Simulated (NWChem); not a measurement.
|  | SMILES | formula | geometry optimised at |
|---|---|---|---|
| A | [F][Al]([F])[AsH2] | AlAsH2F2 | PBE0/def2-SVP |
| B | C1C(C1)[SiH3] | C3H8Si | PBE0/def2-SVP |
| C | OB(Br)O | BH2O2Br | PBE0/def2-SVP |
| D | [Cl][AlH][Cl] | AlHCl2 | PBE-D3(BJ)/def2-SVP |

Task: Rank by dipole moment, lowest first, as NWChem gives it at PBE0/6-311G**. Flexible species stand in one conformer each, which need not be the lowest.

Result: B (0.95 D), D (1.52 D), A (1.90 D), C (2.29 D)
